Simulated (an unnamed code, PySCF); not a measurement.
C4H12FGeN (SMILES C[N](C)[Ge]([CH3])([CH3])[F]), singlet, geometry from GFN2-xTB, with bond 11-3 at 1.8 times its length. Base run: CASSCF(4,4)/STO-3G run with PySCF.

PySCF was given this input:
```python
from pyscf import gto, scf, mcscf
import numpy

mol = gto.M(
    atom='''
C     2.071648    0.946068    0.692568
N     1.332995    0.080711   -0.202361
C     1.891567    0.071777   -1.536099
Ge   -0.482308   -0.105511    0.048784
C    -1.599875    1.544674    0.229883
C    -1.184688   -1.610844   -1.036422
F    -0.503300   -0.712450    1.721055
H     1.624400    0.892033    1.683385
H     2.079923    1.992434    0.358094
H     3.106802    0.601103    0.758549
H     1.941914    1.872838   -2.349696
H     1.302381   -0.583936   -2.174756
H     2.916094   -0.309113   -1.497759
H    -2.584270    1.273861    0.596358
H    -1.703200    2.049417   -0.724955
H    -1.138437    2.222806    0.941819
H    -0.463826   -2.422721   -1.045125
H    -1.393884   -1.306617   -2.056596
H    -2.104832   -1.968249   -0.584542
''',
    basis='sto-3g',
    charge=0,
    spin=0,
    verbose=4,
)

mf = scf.RHF(mol)
mf.kernel()
mc = mcscf.CASSCF(mf, 4, 4)
mc.fix_spin_(ss=0.0)
mc.kernel()
occ = numpy.linalg.eigvalsh(mc.fcisolver.make_rdm1(mc.ci, mc.ncas, mc.nelecas))[::-1]
ss = mc.fcisolver.spin_square(mc.ci, mc.ncas, mc.nelecas)[0]
print('natural occupations', occ.round(4), ' <S^2>', round(ss, 4))
```

Programs used: unnamed code, PySCF; a row that names a program was run with it.

Each row names what was changed in the base input (with any setting that the change needs).

```csv
change,ΔE vs base (mEh),natural occupations,<S^2> of the state
base,0.000,1.98 1.72 0.28 0.02,0.00
correction = SC-NEVPT2,?,1.98 1.72 0.28 0.02,0.00
"active space = 4 electrons, 6 orbitals",-0.184,1.98 1.72 0.28 0.02 0.00 0.00,0.00
conv_tol = 1e-5,0.000,1.98 1.72 0.28 0.02,0.00
"active space = 8 electrons, 9 orbitals",-33.896,1.98 1.98 1.96 1.72 0.28 0.04 0.03 0.01 0.00,0.00
state_average = 2 states,25.428,-,-
"active space = 6 electrons, 4 orbitals",12.559,2.00 2.00 1.72 0.28,0.00
"active space = 10 electrons, 9 orbitals",-37.352,2.00 1.98 1.98 1.96 1.72 0.28 0.04 0.03 0.02,0.00
"code = unnamed; correction = SC-NEVPT2, all electrons",?,-,-
solver = newton,0.000,1.98 1.72 0.28 0.02,0.00
start = MP2 natural orbitals,?,1.98 1.72 0.28 0.02,0.00
```

Some entries are withheld; supply them.


- correction = SC-NEVPT2, ΔE vs base (mEh): -291.0
- code = unnamed; correction = SC-NEVPT2, all electrons, ΔE vs base (mEh): -294.1
- start = MP2 natural orbitals, ΔE vs base (mEh): 1.298

Active orbitals are taken around the Fermi level unless the row says otherwise; CASSCF can end in different local minima, and two programs can end on different orbitals. State-averaged rows give the lowest state.
